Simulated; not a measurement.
Species: Th88+. Configuration: [He]. Calculated with a radial shooting solver on a logarithmic mesh with Libxc functionals: scalar-relativistic Kohn-Sham, LDA (Slater exchange, Perdew-Wang correlation), spin-polarised, spherical densities, finite nucleus; Fermi nuclear charge, rms radius 5.7848 fm.

Unscreened Slater integrals over Kohn-Sham orbitals (cm^-1). They are taken over the spin-up orbitals. Empty in this configuration: 2s.

integral,value
"F0(1s,1s)",1.4983e+07
"F0(1s,2s)",5001600
"G0(1s,2s)",553370
"F0(2s,2s)",3500900

Timing: the calculation behind this took 0.05 s (wall time) on one thread (processor not recorded).
